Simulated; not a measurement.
At IV, 82 electrons, occupied as [Hg] 6p2. Calculated with a radial shooting solver on a logarithmic mesh with Libxc functionals: scalar-relativistic Kohn-Sham, PBE, spin-unpolarised, spherical densities, point nucleus.

Radial electron density D(r) = 4 pi r^2 rho(r):

```
   r/bohr * D(r) (the largest magnitude, 161, reaches the edge; | marks zero)
0.0007963 |   *
 0.001079 |     *
 0.001451 |       *
 0.001951 |           *
 0.002644 |                 *
 0.003555 |                       *
 0.004779 |                              *
 0.006425 |                                    *
 0.008708 |                                        *
  0.01171 |                                        *
  0.01574 |                                     *
  0.02133 |                                    *
  0.02868 |                                          *
  0.03856 |                                                    *
  0.05226 |                                                      *
  0.07026 |                                              *
  0.09447 |                                            *
    0.127 |                                                    *
   0.1721 |                                          *
   0.2314 |                              *
   0.3111 |                                   *
   0.4217 |                            *
   0.5669 |             *
   0.7622 |         *
    1.033 |      *
    1.389 |  *
    1.867 | *
    2.511 |*
    3.402 *
    4.574 *
     6.15 *
```

D(r) has 4 maxima, at r = 0.00990, 0.0471, 0.131, 0.332 bohr, and minima at 0.0195, 0.0838, 0.237 bohr, inside which lie 1.87, 10.93, 30.11 electrons.

Timing: the run behind this took 0.17 s (wall time) on one thread of Arm Neoverse V2. The host was shared with other jobs.
